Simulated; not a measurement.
CH$_{4}$BFO, closed shell: a relaxation.

The input file, in.yaml:

```yaml
crystal:
  periodic: [false, false, false]
  atoms:
    - {symbol: B, position_ang: [-0.014472, -0.827878, -0.200016]}
    - {symbol: H, position_ang: [0.390882, -0.862076, -1.282013]}
    - {symbol: O, position_ang: [-1.208985, -0.050900, -0.067424]}
    - {symbol: C, position_ang: [-0.191216, 0.785957, 0.290330]}
    - {symbol: H, position_ang: [0.820644, 0.112773, -0.533832]}
    - {symbol: F, position_ang: [0.396745, -1.765412, 0.687028]}
    - {symbol: H, position_ang: [-0.099714, 1.699772, -0.269473]}
    - {symbol: H, position_ang: [-0.093984, 0.907665, 1.375399]}
basis:
  gaussian: {orbitals: def2-TZVP}
hamiltonian: {xc: pbe0, dispersion: d4}
relax: {f_tol: 0.005, max_steps: 200}
```

Run by:

```bash
dft run in.yaml --threads 2 --pin off --events-out ev --progress --plain --max-ram 4352MiB
```

The run's output:

```
Functional definition: PBE0
  name "PBE0"
  cite "Adamo & Barone, J. Chem. Phys. 110, 6158 (1999) doi:10.1063/1.478522"
  cite "Perdew, Burke & Ernzerhof, Phys. Rev. Lett. 77, 3865 (1996) doi:10.1103/PhysRevLett.77.3865"
  parent pbe
  parameter a = 0.25
  parameter kappa = 0.804
  parameter beta = 0.06672455060314922
  exchange = (1 - a)*pbe_x(kappa = kappa, mu = beta*pi^2/3) + a*exact_x
  correlation = pbe_c(beta = beta)
832 factors; their error is unknown
mean field evaluation 1: about -6533.6357 eV, gradient 4.9e1 eV
mean field evaluation 2: about -6529.4467 eV, gradient 6.9e1 eV
mean field evaluation 4: about -6537.9695 eV, gradient 3.2e0 eV
mean field evaluation 8: about -6537.9847 eV, gradient 5.2e-2 eV
mean field evaluation 16: about -6537.9944 eV, gradient 5.7e-5 eV
mean field -6537.99441599 eV, -240.2668631759 hartree, gradient 5.7e-5 eV, S^2 0.000000; 0 other end points of the search recorded, 0 dependent functions left out
the calculation of the forces begins
reference -6537.99444377 eV, -240.2668641968 hartree; 16, 16 occupied and 132, 132 virtual orbitals, 832 factors
relax step   1: F+E_penalty+E_count = -6538.07676288 eV  Δ(F+E_penalty+E_count) = +0.000e0 eV  max|allowed force component| = 1.853e0 eV/Å  Δτ_max = 0.0000 Å  (27 SCF iters, accepted)
relax step   2: F+E_penalty+E_count = -6538.66512914 eV  Δ(F+E_penalty+E_count) = -5.884e-1 eV  max|allowed force component| = 1.635e0 eV/Å  Δτ_max = 0.1908 Å  (29 SCF iters, accepted)
relax step   3: F+E_penalty+E_count = -6539.14989776 eV  Δ(F+E_penalty+E_count) = -4.848e-1 eV  max|allowed force component| = 1.723e0 eV/Å  Δτ_max = 0.1939 Å  (29 SCF iters, accepted)
relax step   4: F+E_penalty+E_count = -6539.40896924 eV  Δ(F+E_penalty+E_count) = -2.591e-1 eV  max|allowed force component| = 2.235e0 eV/Å  Δτ_max = 0.1719 Å  (36 SCF iters, accepted)
relax step   5: F+E_penalty+E_count = -6539.65626675 eV  Δ(F+E_penalty+E_count) = -2.473e-1 eV  max|allowed force component| = 1.615e0 eV/Å  Δτ_max = 0.1782 Å  (37 SCF iters, accepted)
relax step   6: F+E_penalty+E_count = -6539.78299962 eV  Δ(F+E_penalty+E_count) = -1.267e-1 eV  max|allowed force component| = 1.993e0 eV/Å  Δτ_max = 0.1727 Å  (36 SCF iters, accepted)
relax step   7: F+E_penalty+E_count = -6539.99784799 eV  Δ(F+E_penalty+E_count) = -2.148e-1 eV  max|allowed force component| = 1.734e0 eV/Å  Δτ_max = 0.1981 Å  (36 SCF iters, accepted)
relax step   8: F+E_penalty+E_count = -6540.16225042 eV  Δ(F+E_penalty+E_count) = -1.644e-1 eV  max|allowed force component| = 5.024e-1 eV/Å  Δτ_max = 0.1983 Å  (36 SCF iters, accepted)
relax step   9: F+E_penalty+E_count = -6540.21657399 eV  Δ(F+E_penalty+E_count) = -5.432e-2 eV  max|allowed force component| = 6.792e-1 eV/Å  Δτ_max = 0.1951 Å  (36 SCF iters, accepted)
relax step  10: F+E_penalty+E_count = -6540.26052156 eV  Δ(F+E_penalty+E_count) = -4.395e-2 eV  max|allowed force component| = 1.040e0 eV/Å  Δτ_max = 0.1840 Å  (37 SCF iters, accepted)
relax step  11: F+E_penalty+E_count = -6540.42428492 eV  Δ(F+E_penalty+E_count) = -1.638e-1 eV  max|allowed force component| = 6.911e-1 eV/Å  Δτ_max = 0.1997 Å  (35 SCF iters, accepted)
relax step  12: F+E_penalty+E_count = -6540.57503811 eV  Δ(F+E_penalty+E_count) = -1.508e-1 eV  max|allowed force component| = 4.482e-1 eV/Å  Δτ_max = 0.1953 Å  (36 SCF iters, accepted)
relax step  13: F+E_penalty+E_count = -6540.61691100 eV  Δ(F+E_penalty+E_count) = -4.187e-2 eV  max|allowed force component| = 8.241e-1 eV/Å  Δτ_max = 0.1946 Å  (36 SCF iters, accepted)
relax step  14: F+E_penalty+E_count = -6540.66144089 eV  Δ(F+E_penalty+E_count) = -4.453e-2 eV  max|allowed force component| = 4.434e-1 eV/Å  Δτ_max = 0.0925 Å  (30 SCF iters, accepted)
relax step  15: F+E_penalty+E_count = -6540.66405892 eV  Δ(F+E_penalty+E_count) = -2.618e-3 eV  max|allowed force component| = 4.300e-1 eV/Å  Δτ_max = 0.0544 Å  (30 SCF iters, accepted)
relax step  16: F+E_penalty+E_count = -6540.66803851 eV  Δ(F+E_penalty+E_count) = -3.980e-3 eV  max|allowed force component| = 2.141e-2 eV/Å  Δτ_max = 0.0200 Å  (31 SCF iters, accepted)
relax step  17: F+E_penalty+E_count = -6540.66806414 eV  Δ(F+E_penalty+E_count) = -2.563e-5 eV  max|allowed force component| = 3.474e-3 eV/Å  Δτ_max = 0.0049 Å  (32 SCF iters, accepted)
Total energy: -6540.66809330 eV, -240.3651190046 hartree
Atom 0 at    -0.068021    -1.297660    -0.257751 Å, force     0.000505     0.003474     0.000104 eV/Å
Atom 1 at     0.821381    -1.215700    -1.057298 Å, force     0.000697    -0.001613     0.000017 eV/Å
Atom 2 at    -0.531084    -0.245717     0.428892 Å, force    -0.001446    -0.000053     0.001380 eV/Å
Atom 3 at     0.003269     1.050582     0.256468 Å, force    -0.000193    -0.001195    -0.000698 eV/Å
Atom 4 at     0.813848     1.057857    -0.477416 Å, force    -0.000842     0.001389     0.000571 eV/Å
Atom 5 at    -0.630303    -2.475270    -0.030490 Å, force    -0.000249    -0.002481    -0.000612 eV/Å
Atom 6 at    -0.791688     1.719151    -0.078154 Å, force    -0.000295     0.000772    -0.001091 eV/Å
Atom 7 at     0.382496     1.406658     1.215749 Å, force     0.001823    -0.000292     0.000328 eV/Å
Dipole moment:     0.219486     0.476568    -0.084639 e Å

[the SCF lines of later steps are left out]
```

The lines “mean field evaluation” count trial sets of orbitals through the whole run, from several starts and some on an approximate energy, so they need not fall steadily or lie above the final value.

Hardware: 2 CPU threads of an Intel Xeon Platinum 8488C, shared host. Wall time about 41 s.
